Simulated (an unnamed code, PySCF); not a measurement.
Energy difference R1 → P1, each structure at its B3LYP-D3(BJ)/def2-TZVP stationary point, reached from a drawn start; harmonic modes at that level show minima.
P1, CH2O2 (SMILES O.[C-]#[O+]) (charge 0, multiplicity 1):
```xyz
5

C      0.000     0.029     1.618
O      0.000     0.063     2.741
H      0.000    -0.240    -0.690
O      0.000    -0.369    -1.646
H      0.000     0.517    -2.022
```
R1, CH2O2 (SMILES O.[C-]#[O+]) (charge 0, multiplicity 1):
| atom | x (Å) | y (Å) | z (Å) |
|---|---|---|---|
| C | 0.0000 | -0.1319 | -2.6867 |
| O | 0.0000 | -0.0437 | -1.5644 |
| H | 0.0000 | 0.4408 | 0.7272 |
| O | 0.0000 | 0.3424 | 1.6848 |
| H | 0.0000 | -0.6076 | 1.8392 |

P less R. No zero-point or thermal terms. One arrangement of each flexible species, with no search for the lowest. No counterpoise correction.

Correlated levels freeze the cores.

The values were computed with the unnamed code (Gaussian orbitals); PySCF for the D3/D4 terms. Each number belongs to the level named beside it.

Problem. Estimate the reaction energy that SCS-MP2/aug-cc-pVTZ returns for this input.

Solution. -1.1 kcal/mol

Problem. What is the computed reaction energy (HF/aug-cc-pVTZ)?

Solution. 0.0 kcal/mol

Problem. What reaction energy does revPBE-D3(BJ)/def2-TZVPPD give?

Solution. -1.2 kcal/mol

The unnamed code is a first-principles code.
